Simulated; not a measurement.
Correlation energies from several functionals, in hartree. Species: Am+ [Rn] 5f7 7s1; Li+ [He]. Calculated with a radial shooting solver on a logarithmic mesh with Libxc functionals: non-relativistic Kohn-Sham, PBE, spin-polarised, spherical densities, point nucleus. Every spin shell is full or empty, so the densities are truly spherical. Functionals are evaluated on that one density, not self-consistently.

functional,Am+,Li+
PW92,-9.9795,-0.13413
PZ,-9.9830,-0.13351
PBE,-5.9499,-0.044146
PBEsol,-6.6387,-0.055988
LYP,-5.1313,-0.047682
P86,-6.6712,-0.044681
PW91,-6.3732,-0.049990
AM05,-9.4390,-0.11681
TPSS,-5.9457,-0.045239
revTPSS,-5.9907,-0.047978
Tao-Mo,-5.8346,-0.030653

Run times: of two timed runs behind this, the shorter needed 0.08 s of wall time and the longer 0.36 s, on one thread (processor not recorded).
